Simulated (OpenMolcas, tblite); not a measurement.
**CH2BCl2F (SMILES FB(Cl)CCl): the dipole moment, rung by rung**

CH2BCl2F has 7 atoms, charge 0, and is taken as a singlet. SMILES: `FB(Cl)CCl`. The coordinates come from a PBE0-D4/def2-TZVP relaxation. This is one conformer, not always the lowest.

```tsv
atom	x (Å)	y (Å)	z (Å)
F	1.4494	-0.7682	1.0187
B	0.3549	-0.7469	0.2901
Cl	-0.2485	-2.2637	-0.3335
C	-0.3567	0.6161	-0.0212
Cl	0.4847	1.2038	-1.4934
H	-0.2096	1.3643	0.7569
H	-1.4130	0.5266	-0.2633
```

Quantity: the dipole moment, in D. The values are calculated.

```json
{"level": "IPEA1-xTB", "kind": "semi-empirical", "program": "tblite", "value (D)": "2.87"}
{"level": "HF/6-31G* (spherical functions)", "kind": "Hartree–Fock", "program": "OpenMolcas", "value (D)": "2.18", "CPU time": "8.7 s"}
{"level": "SVWN5/6-31G* (spherical functions)", "kind": "LDA", "program": "OpenMolcas", "value (D)": "1.82", "CPU time": "21 s"}
{"level": "revPBE/6-31G* (spherical functions)", "kind": "GGA", "program": "OpenMolcas", "value (D)": "1.79", "CPU time": "28 s"}
{"level": "r2SCAN/6-31G* (spherical functions)", "kind": "meta-GGA", "program": "OpenMolcas", "value (D)": "1.91", "CPU time": "38 s"}
{"level": "BHLYP/6-31G* (spherical functions)", "kind": "global hybrid", "program": "OpenMolcas", "value (D)": "2.00", "CPU time": "28 s"}
{"level": "M06-2X/6-31G* (spherical functions)", "kind": "hybrid meta-GGA", "program": "OpenMolcas", "value (D)": "1.94", "CPU time": "35 s"}
```

The values span 1.79 to 2.87 D. Magnitudes only. Times are those of the runs behind each value, whatever else they computed, on shared processors of several kinds: orders of magnitude only.

Hardware for the timed runs behind this: one thread of Arm Neoverse V1. The hosts were shared with other jobs.
